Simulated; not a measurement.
Reactions of C8H15NO2Ti (`C[O][Ti]1234([OH])([N](C)C)[CH]5[CH]1[CH]2[CH]3[CH]54`).

Computed with an electronic-structure code on PBE0-D4/def2-TZVP structures; ΔE is electronic, products minus reactants. CCSD(T)/CBS adds triple-zeta CCSD(T) − MP2 to the extrapolated MP2 energy (def2 sets, frozen cores). This one scheme is used for every species. DFT in def2-TZVPP. For Ti outer-core shells are correlated without core-valence functions, which leaves a few kJ/mol of doubt a bond. Scalar relativity is left out up to krypton. Each species was taken in one conformer, which may not be the lowest.

| reaction | B97M-V (kcal/mol) | HF/CBS(def2) (kcal/mol) | CCSD(T)/CBS(def2) (kcal/mol) |
| --- | --- | --- | --- |
| `C[O][Ti]1234([OH])([N](C)C)[C@H]5[C@@H]1[C@@H]2[C@@H]3[C@H]54` + dimethylamine → `C[N](C)[Ti]1234([OH])([N](C)C)[C@H]5[C@@H]1[C@@H]2[C@@H]3[C@H]54` + CH₃OH | 12.8 | 20.7 | 9.6 |
| `C[O][Ti]1234([OH])([N](C)C)[C@H]5[C@@H]1[C@@H]2[C@@H]3[C@H]54` + HCl → `C[O][Ti]1234([Cl])([N](C)C)[C@H]5[C@@H]1[C@@H]2[C@@H]3[C@H]54` + H₂O | -16.4 | -14.6 | -18.1 |
| `C[O][Ti]1234([OH])([N](C)C)[C@H]5[C@@H]1[C@@H]2[C@@H]3[C@H]54` + H–F → `C[O][Ti]1234([F])([N](C)C)[C@H]5[C@@H]1[C@@H]2[C@@H]3[C@H]54` + H₂O | -15.6 | -16.3 | -12.9 |
| `C[O][Ti]1234([OH])([N](C)C)[C@H]5[C@@H]1[C@@H]2[C@@H]3[C@H]54` + NH₃ → `C[O][Ti]1234([NH2])([N](C)C)[C@H]5[C@@H]1[C@@H]2[C@@H]3[C@H]54` + H₂O | 13.4 | 14.4 | 10.2 |

Largest T1 diagnostic: 0.022, for `C[O][Ti]1234([Cl])([N](C)C)[C@H]5[C@@H]1[C@@H]2[C@@H]3[C@H]54`.

Wall-clock times of runs on species here (2 to 31 atoms): PBE0-D4/def2-TZVPP single point (11 runs), 0.15 to 4.9 s each on 2 to 11 threads, plus one NVIDIA H100 GPU for 5 of the runs; CCSD(T)/def2-TZVPP single point (11 runs), 0.25 s to 5.6 min each on 2 to 11 threads, plus one NVIDIA H100 GPU for 5 of the runs. The processor was AMD EPYC 7R13 (where recorded). Some hosts were shared, and the program was a development build.
